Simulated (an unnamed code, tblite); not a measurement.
Cost and result up the ladder for Al(SMe2)Cl3 (C₂H₆AlCl₃S) (13 atoms). The state is a singlet with charge 0. Geometry: PBE-D4/def2-SVP.

```tsv
atom	x (Å)	y (Å)	z (Å)
Al1	0.9083	-0.9091	1.4923
S2	-0.6556	-0.6535	-0.3306
C3	0.4705	-0.1124	-1.6578
C4	-1.4526	0.9153	0.1457
H5	1.1232	0.7008	-1.2851
H6	-0.1238	0.2076	-2.5344
H7	1.0848	-0.9957	-1.9149
H8	-0.6786	1.6651	0.4002
H9	-2.1029	1.2614	-0.6799
H10	-2.0601	0.6873	1.0417
Cl11	2.0345	-2.5695	0.7869
Cl12	-0.4539	-1.1835	3.1031
Cl13	1.9063	0.9863	1.4328
```

The unnamed code on 2 threads of AMD EPYC 7R13 on a shared host and a share (18 GiB) of an NVIDIA H100 80GB HBM3; xTB runs through tblite on one thread. Times are rough, summed over both states, and most runs start from the orbitals of an earlier one. PBE0-D4/def2-TZVP serves as the yardstick here, not as an exact answer. Differences are given only for rows in sets of like size (and for xTB, whose basis is part of the method), since another set adds its own error. The other state is a doublet.

The xTB rows come from tblite. B3LYP takes the VWN-RPA correlation. Correlated methods freeze 27 core orbitals. The rows differ in basis, and correlated rows in double-zeta sets carry the largest basis error. In CCSD on the charge 1 doublet the largest single amplitude is 0.23, so its Hartree–Fock determinant may place the open shell otherwise than the density functionals do. HOMO above LUMO, or a gap near zero within one spin, warns that the state may not be the lowest or that an electron is smeared out.

Correlated methods converge slowly with the basis, most of all in double-zeta sets.

Raw xTB energies of ions are shifted by several eV.

```
             level  functions  wall time  vertical IE (eV)  difference from PBE0-D4/def2-TZVP (eV)                                     remarks
          GFN1-xTB         65          –             14.72                                    4.45                                           –
          GFN2-xTB         59          –             13.56                                    3.29                                           –
  PBE-D4/def2-TZVP        283       15 s              9.67                                   -0.60  gap within one spin near zero (+1 doublet)
B3LYP-D4/def2-TZVP        283       17 s             10.19                                   -0.08                                           –
 PBE0-D4/def2-TZVP        283       21 s             10.27                                    0.00                                           –
  CCSD(T)/def2-SVP        148       39 s             10.57                                       –                                           –
```
